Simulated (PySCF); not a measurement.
Electron correlation in Es⁺ (einsteinium, charge +1)

[Rn] 5f10 7s2, one real determinant (an excited configuration). Computed with PySCF 2.14 in cc-pVDZ-X2C (9s8p6d4f1g, 100 functions), with the spin-free X2C one-electron Hamiltonian (Gaussian nucleus). Frozen: [Xe] 4f14 5d10; 20 electrons correlated.

```json
{"level": "CCSD", "correlation energy (mhartree)": "-631.72"}
{"level": "(T)", "correlation energy (mhartree)": "-19.49"}
{"level": "CCSD(T)", "correlation energy (mhartree)": "-651.21"}
```

Diagnostics: T1 = 0.011, D1 = 0.0398, largest double amplitude 0.099.

Q: Is a single reference adequate?

A: Mostly. T1 lies below 0.03, but a double amplitude of this size points to a near-degeneracy that CCSD handles and MP2 describes poorly.

The reference is one real determinant that mixes LS terms of this configuration.
